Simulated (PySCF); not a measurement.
Species: Cu(CNMe)Cl, C2H3ClCuN (singlet state).
Cartesian coordinates in Å at the PBE0-D3(BJ)/def2-SVP level; atoms count from 1:
```
atom  x, y, z in Å
Cu1    0.0223    0.0005   -2.6881
C2     0.0244   -0.0127   -0.8639
N3     0.0198   -0.0162    0.3019
C4     0.0146   -0.0185    1.7079
H5     0.2911    0.9769    2.0844
H6     0.7358   -0.7586    2.0835
H7    -0.9885   -0.2756    2.0781
Cl8    0.0188    0.0184   -4.7875
```

Computed with TDDFT wB97X-D/def2-SVPD, vertical, gas phase, core orbitals frozen in the response in PySCF.

Frontier orbitals with the atoms that hold most of them (Löwdin shares over 4%, at most four atoms):

```json
{"orbital": "HOMO-3", "ε (eV)": "-10.47", "atoms": "Cu1 99%"}
{"orbital": "HOMO-2", "ε (eV)": "-9.34", "atoms": "Cu1 58%, Cl8 36%, C2 5%"}
{"orbital": "HOMO-1", "ε (eV)": "-8.83", "atoms": "Cl8 79%, Cu1 18%"}
{"orbital": "HOMO", "ε (eV)": "-8.83", "atoms": "Cl8 79%, Cu1 18%"}
{"orbital": "LUMO", "ε (eV)": "0.39", "atoms": "C2 38%, Cu1 25%, N3 25%"}
{"orbital": "LUMO+1", "ε (eV)": "0.39", "atoms": "C2 38%, Cu1 25%, N3 25%"}
{"orbital": "LUMO+2", "ε (eV)": "1.28", "atoms": "C4 33%, Cu1 30%, H6 8%, H7 8%"}
```

Within 0.005 eV of a neighbour in this list lie HOMO-1/HOMO and LUMO/LUMO+1 (point group found: C3v); within a degenerate set the shares of single atoms can hang on how the components are chosen.

How does S1 compare with the orbital gap of 9.22 eV?

S1 is at 4.85 eV (f = 0.0000), 4.37 eV below the gap, made of HOMO-1/HOMO→LUMO/LUMO+1 (≥60%), HOMO-7→LUMO/LUMO+1 (≥10%). 

Next come S2 at 4.89 eV (f 0.034), HOMO-2→LUMO/LUMO+1 (≥84%), HOMO-5→LUMO/LUMO+1 (≥9%); S3 at 4.89 eV (f 0.034), HOMO-2→LUMO/LUMO+1 (≥84%), HOMO-5→LUMO/LUMO+1 (≥9%); S4 at 4.93 eV (f 0.0000), HOMO-1/HOMO→LUMO/LUMO+1 (≥66%); S5 at 4.93 eV (f 0.0001), HOMO-1/HOMO→LUMO/LUMO+1 (≥66%).

Orbitals of the list HOMO-3 to LUMO+2 that lie within 0.01 eV of each other are written together with a slash and their weights summed (≥ marks a lower bound); for degenerate orbitals outside that list single weights are arbitrary.

Run time: the TDDFT wB97X-D/def2-SVPD run behind this (8 atoms in its input) took 25 s (wall time) on one thread of Arm Neoverse V2, with a peak memory of 0.7 GiB. The host was shared with other jobs.
